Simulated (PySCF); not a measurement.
# Telling isomers of CH₁₂OSi₄ apart by NMR

PySCF calculation with σ from GIAO-PBE0/pcSseg-1 and structure optimised with GFN2-xTB; equivalent nuclei averaged, in vacuum, one conformer, no relativistic terms.

References, each an isolated molecule treated in the same way: 1H, 13C vs TMS. Where no couplings were computed, multiplicities follow the n + 1 count of equivalent neighbours, and m marks all less simple cases (inequivalent or close neighbours, rings, F or P nearby). Shifts are as computed. Against solution values, carbons near 30 ppm lie about +3 ppm off and those near 130 ppm about +5 ppm. Of 1211 compounds with measured shifts, 218 miss one by over three times the rms of a fit or turn the order of signals round; such compounds aren't used in these exercises.

(1) Tabulate the signals of `[SiH3]O[SiH2]C([SiH3])[SiH3]`, `CO[Si]([SiH3])([SiH3])[SiH3]` and their relative energies.

(2) What is the quickest way to tell [SiH3]O[SiH2]C([SiH3])[SiH3] from CO[Si]([SiH3])([SiH3])[SiH3]?

Results:

(1) 
```json
{"SMILES": "[SiH3]O[SiH2]C([SiH3])[SiH3]", "carbon types": "1×CH", "δC": "-11.3", "δH": "5.29 (d, 2H), 5.16 (s, 3H), 4.22 (d, 6H), -1.17 (m, 1H)", "E rel. (kcal/mol)": "0.0"}
{"SMILES": "CO[Si]([SiH3])([SiH3])[SiH3]", "carbon types": "1×CH3", "δC": "55.9", "δH": "3.62 (s, 9H), 3.48 (s, 3H)", "E rel. (kcal/mol)": "40.1"}
```

Energies are electronic energies at PBE0/pcSseg-1 on these geometries, without zero-point or thermal terms, each for the one conformer computed, which needn't be the lowest.

(2) Both give the same number of carbon signals, but DEPT or the intensities differ. The first has an sp3 CH bonded to 3 Si at -11.3 ppm, the second a methyl carbon bonded to O (CH3) at 55.9 ppm. In the proton spectra the most deshielded non-exchanging signals are 5.29 (d, 2H) and 3.62 (s, 9H).

Of two timed runs behind this (PBE0/pcSseg-1 NMR shielding; inputs of 18 atoms), the shorter took 42 s of wall time and the longer 57 s, on one thread of Intel Xeon Platinum 8259CL. The hosts were shared, so the times are rough.
